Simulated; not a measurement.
Reactions of `C=[C]([AlH2])[SiH2]S`.

Computed with an electronic-structure code on PBE0-D4/def2-TZVP structures; ΔE is electronic, products minus reactants. CCSD(T)/CBS adds triple-zeta CCSD(T) − MP2 to the extrapolated MP2 energy (def2 sets, frozen cores). This one scheme is used for every species. DFT in def2-TZVPP. B3LYP here is the variant with VWN-RPA as its local correlation; programs differ in this. def2 core potentials past Kr. For Se, Sn outer-core shells are correlated without core-valence functions, which leaves a few kJ/mol of doubt a bond. Scalar relativity is left out up to krypton. One conformer a species, not always the lowest. Close contacts that the SMILES don't draw, and that count in the energies: S···Al 2.57 Å in `C=[C]([AlH2])[SiH2]S`.

| reaction | B3LYP-D4 (kcal/mol) | ωB97X-V (kcal/mol) |
| --- | --- | --- |
| `C=[C]([AlH2])[SiH2]S` + `CNC` → `C[N](C)[AlH2]` + `C=C[SiH2]S` | -16.4 | -15.4 |
| `C=[C]([AlH2])[SiH2]S` + `O[Si](O)(O)O` → `O[Si](O)(O)[O][AlH2]` + `C=C[SiH2]S` | -32.0 | -31.1 |
| `C=[C]([AlH2])[SiH2]S` + `OCF` → `OC(F)[SiH2]S` + `C=[CH][AlH2]` | 11.0 | 11.0 |
| `C=[C]([AlH2])[SiH2]S` + H₂S → `C=[C]([AlH2])S` + `[SiH3]S` | 13.4 | 14.1 |
| `C=[C]([AlH2])[SiH2]S` + `CNC` → `CN(C)[SiH2]S` + `C=[CH][AlH2]` | -8.0 | -7.4 |
| `C=[C]([AlH2])[SiH2]S` + NH₃ → `[NH2][AlH2]` + `C=C[SiH2]S` | -16.6 | -16.3 |
| `C=[C]([AlH2])[SiH2]S` + `C=[CH][SnH3]` → `C=C[SiH2]S` + `C=[C]([AlH2])[SnH3]` | 4.0 | 4.4 |
| `C=[C]([AlH2])[SiH2]S` + `C=C[SiH2]O` → `C=[C]([AlH2])[SiH2]O` + `C=C[SiH2]S` | 3.5 | 3.7 |
| `C=[C]([AlH2])[SiH2]S` + `C=CCO` → `C=CC[O][AlH2]` + `C=C[SiH2]S` | -26.3 | -25.3 |
| `C=[C]([AlH2])[SiH2]S` + `C[Se]BCl` → `C[Se][BH][AlH2]` + `C=C(Cl)[SiH2]S` | 42.9 | 43.5 |

Q: Give the CCSD(T)/CBS values in the same order. (An estimate is asked.)

A: the program gave: -15.9, -31.4, 12.0, 14.5, -7.6, -16.1, 3.7, 3.5, -25.2, 43.6 kcal/mol.

Largest T1 diagnostic: 0.014, for `C[Se][BH][AlH2]`.

Wall-clock times of runs on species here (3 to 14 atoms): PBE0-D4/def2-TZVPP single point (24 runs), 0.25 to 7 s each; wB97X-V/def2-TZVPP single point (24 runs), 0.45 to 18 s each; PBE0-D4/def2-TZVP relaxation (24 runs), 0.6 s to 3.8 min each; PBE0-D4/def2-TZVP vibrational analysis (19 runs), 2.9 s to 6 min each. They ran on 2 to 4 threads of various AMD EPYC, Arm Neoverse and Intel Xeon processors (where recorded). Some hosts were shared, so the times are rough. The program was a development build.
